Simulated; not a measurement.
Q: Coherent X-ray form factor from a spherical all-electron density. Calculated with a radial shooting solver on a logarithmic mesh with Libxc functionals: Dirac Kohn-Sham, LDA (Slater exchange, Perdew-Wang correlation), spin-unpolarised, spherical densities, point nucleus.

sin(theta)/lambda (1/angstrom),f0 (electrons)
0.05,102.730
0.1,99.382
0.15,94.906
0.2,90.053
0.25,85.190
0.3,80.462
0.4,71.692
0.5,64.129
0.6,57.827
0.8,48.275
1,41.454
1.25,35.127
1.5,30.122
2,22.306

The species is in the configuration that NIST lists as its ground one. Which atom or ion scatters so?

A: The dubnium ion Db+, [Rn] 5f14 6d2 7s2. Extrapolating in s^2 from the first two rows gives f0(0) = 103.8, near the electron count 104; among species with that count, the fall with angle is slower the higher Z, and the table is that of Z = 105; from so few rows the species is fixed only to a neighbour or two.

Timing: the calculation behind this took 0.31 s of wall time on one thread (processor not recorded).
